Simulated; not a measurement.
A set of 12 reactions (hydrogenolysis), with CCSD(T)/CBS values in kJ/mol:

```tsv
reaction	ΔE
`CCCCC#N` + H₂ → `CCC#N` + `CC`	-55.6
`C[Se][GeH2][OH]` + H₂ → `[OH][GeH2][SeH]` + CH₄	-71.7
`N=C(O)[CH2][SnH3]` + H₂ → `CC(=N)O` + `[SnH4]`	-28.7
`[SH][SnH]([SH])[SH]` + H₂ → `[SH][SnH2][SH]` + H₂S	51.4
`Cl[SiH2][S][GeH3]` + H₂ → `[SiH3][S][GeH3]` + HCl	77.4
`C#CC[SiH](F)Cl` + H₂ → `C[SiH](F)Cl` + `C#C`	-48.3
`ClCC(Cl)(Cl)Cl` + H₂ → `CC(Cl)(Cl)Cl` + HCl	-96.9
`O[SiH2][Si](O)(F)F` + H₂ → `O[SiH3]` + `O[SiH](F)F`	-39.2
`C[CH2][Sn][NH2]` + H₂ → `[CH3][Sn][NH2]` + CH₄	-80.9
`N[Si]1(O)C[SiH2]1` + H₂ → `O[SiH]1C[SiH2]1` + NH₃	61.3
`N=C(O)[CH2][SnH3]` + H₂ → `N=C[CH2][SnH3]` + H₂O	-26.6
`[F][Sn]([F])([Cl])[Cl]` + H₂ → `[F][SnH]([Cl])[Cl]` + H–F	16.4
```

Program: an electronic-structure code. Geometries: PBE0-D4/def2-TZVP. ΔE: electronic, gas phase. CCSD(T)/CBS adds triple-zeta CCSD(T) − MP2 to the extrapolated MP2 energy (def2 sets, frozen cores). This one scheme is used for every species. DFT in def2-TZVPP. B3LYP here is the variant with VWN-RPA as its local correlation; programs differ in this. def2 core potentials past Kr. For Ge, Se, Sn outer-core shells are correlated without core-valence functions, which leaves a few kJ/mol of doubt a bond. Scalar relativity is left out up to krypton. Each species was taken in one conformer, which may not be the lowest. Close contacts that the SMILES don't draw, and that count in the energies: H···Si 1.63 Å in `O[SiH]1C[SiH2]1`.

Task: Give the mean, mean absolute and largest difference (level minus CCSD(T)/CBS, kJ/mol) for: PBE-D4, PBE0-D4, B3LYP-D4, ωB97X-V, B2PLYP, PBE0, B3LYP, HF/def2-TZVPP, SCS-MP2/def2-TZVPP, CCSD/def2-TZVPP, SCS-MP2/def2-QZVPP, HF/CBS(def2), MP2/CBS(def2), CCSD/CBS(def2). (Estimate.)

Result: The calculation gave: 
```tsv
level	mean	mean absolute	largest
PBE-D4	4.0	6.1	20.8
PBE0-D4	-0.4	5.4	11.5
B3LYP-D4	-0.2	4.2	10.0
ωB97X-V	-0.6	5.1	13.8
B2PLYP	-5.2	6.3	-13.2
PBE0	-5.7	8.0	-17.5
B3LYP	-9.8	10.4	-21.9
HF/def2-TZVPP	-20.6	20.6	-37.8
SCS-MP2/def2-TZVPP	-1.6	2.8	-11.3
CCSD/def2-TZVPP	-8.0	8.0	-15.8
SCS-MP2/def2-QZVPP	0.2	2.2	-9.2
HF/CBS(def2)	-20.4	20.4	-37.6
MP2/CBS(def2)	6.4	6.7	12.8
CCSD/CBS(def2)	-4.7	4.7	-6.2
```

The largest T1 diagnostic in the set is 0.016, for `[CH3][Sn][NH2]` (customary mark 0.02).

CCSD(T)/CBS is a level of theory with its own doubt, and the functionals carry their triple-zeta basis error, so these figures describe this set and don't rank the functionals.

Wall times of runs on species here (2 to 15 atoms): PBE-D4/def2-TZVPP single point (34 runs), 0.1 to 3.4 s each on 2 to 4 threads, plus one NVIDIA H100 GPU for one of the runs; CCSD(T)/def2-QZVPP single point (10 runs), 0.15 s to 4.8 min each on 2 threads, plus one NVIDIA H100 GPU for one of the runs; MP2/def2-QZVPP single point (24 runs), 3.8 to 30 s each on 2 to 4 threads, plus one NVIDIA H100 GPU for one of the runs; PBE0-D4/def2-TZVP vibrational analysis (29 runs), 0.15 s to 4 min each on 2 to 4 threads, plus one NVIDIA H100 GPU for one of the runs. They ran on various AMD EPYC, Arm Neoverse and Intel Xeon processors (where recorded). Some hosts and some GPUs were shared with other jobs. The program was a development build.
